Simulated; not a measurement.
Molecule: KF (charge 0, singlet). SMILES: [F][K]
Geometry: optimised at B3LYP-D3(BJ)/def2-TZVP.

Wanted: atomisation energy, in kcal/mol. Terms: six Cartesian d functions in 6-31G* and its kin unless marked 5d; non-relativistic; atomisation electronic, to ground-state atoms; spin-orbit terms left out; UHF or UKS for open shells. Ab initio and DFT rows: single points at B3LYP-D3(BJ) geometries.

```json
[
 {"species": "[F][K]", "coefficient": "-1", "E at B3LYP/6-31G*, Eh": "-699.78460", "E at PBE/def2-TZVPD, Eh": "-699.55012"},
 {"species": "F atom", "coefficient": "+1", "E at B3LYP/6-31G*, Eh": "-99.71553", "E at PBE/def2-TZVPD, Eh": "-99.67049"},
 {"species": "K atom", "coefficient": "+1", "E at B3LYP/6-31G*, Eh": "-599.89123", "E at PBE/def2-TZVPD, Eh": "-599.69094"}
]
```

 1 Eh = 627.5095 kcal/mol.

Compute it at each level from the table.


- B3LYP/6-31G*: the sum of coefficient times E is 0.17784 Eh, or 111.60 kcal/mol. Result: 111.6 kcal/mol.
- PBE/def2-TZVPD: the sum of coefficient times E is 0.18869 Eh, or 118.40 kcal/mol. Result: 118.4 kcal/mol.
